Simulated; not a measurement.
Task: Successive ionisation energies (eV) of one element, from differences of total energies of ions in their ground configurations, starting at charge 0: 5.446, 10.147, 33.785, 44.423, 55.536, 67.063, 78.955, 91.184, 128.28, 143.07, 208.72, 231.61, 255.01, 278.92, 303.30, 328.13, 353.41, 379.10, 405.20, 431.69, 565.11, 595.00. All-electron calculation, scalar-relativistic Kohn-Sham, PBE, spin-unpolarised, spherical densities, point nucleus. Program: a radial shooting solver on a logarithmic mesh with Libxc functionals. Which element is it?

Result: Radium (Z = 88). The first species listed is Ra in [Rn] 7s2, the last Ra21+ in [Kr] 4d10 4f14 5s2 5p5.

Run times: 23 timed runs behind this needed 0.16 to 0.2 s of wall time each (median 0.17 s), on one thread (processor not recorded).
